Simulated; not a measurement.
The numbers below are computed, except where a source is named.
Species: Rf6+. Configuration: [Rn] 5f12.

Level of theory: scalar-relativistic Kohn-Sham, exchange-only r2SCAN, spin-polarised, spherical densities, finite nucleus; open shells are filled with parallel spins first (spin-orbit coupling, left out, can overturn this in heavy ions); meta-GGA in the generalised Kohn-Sham scheme; Fermi nuclear charge, rms radius 5.95 fm (estimated from 0.836 A^(1/3) + 0.57 fm) (a radial shooting solver on a logarithmic mesh with Libxc functionals).

Energy parts (hartree):
| part | energy |
|---|---|
| total | -38450.8084 |
| kinetic | 48105.7658 |
| electron-nucleus | -99705.8085 |
| Hartree | 13732.2205 |
| exchange | -582.9862 |

Orbitals (lengths in bohr, moments of r in powers of bohr; <r^-3> diverges for s and p1/2):
orbital	occ.	eigenvalue (hartree)	<r^-3>
1s down	1	-5802.391	-
1s up	1	-5802.391	-
2s up	1	-1144.186	-
2s down	1	-1144.186	-
2p up	3	-902.0693	81710
2p down	3	-902.0689	81710
3s up	1	-302.7467	-
3s down	1	-302.7257	-
3p up	3	-237.1468	20870
3p down	3	-237.1238	20870
3d up	5	-190.7034	2027
3d down	5	-190.6856	2027
4s up	1	-85.04616	-
4s down	1	-85.03641	-
4p up	3	-63.67896	5857
4p down	3	-63.67333	5855
4d up	5	-45.88233	531.1
4d down	5	-45.87459	530.9
4f up	7	-28.39134	123.3
4f down	7	-28.37379	123.2
5s up	1	-22.47065	-
5s down	1	-22.41440	-
5p up	3	-15.58134	1543
5p down	3	-15.50623	1549
5d up	5	-9.32116	121.1
5d down	5	-9.23678	121.4
6s up	1	-5.64738	-
6s down	1	-5.59075	-
6p up	3	-3.85359	292.3
6p down	3	-3.81854	286.8
5f up	7	-3.51154	18.06
5f down	5	-3.43255	17.96

The highest occupied level is 5f down at -93.404 eV. The spin density at the nucleus is -8.04 e/bohr^3 (1s 0.05, 2s -1.87, 3s -31.29, 4s 38.82, 5s -96.48, 6s 82.72). The electron density at the nucleus is 1.95e+07 e/bohr^3 (large components only).

Timing: the run behind this took 0.35 s (wall time) on one thread of Arm Neoverse N1. The host was shared with other jobs.
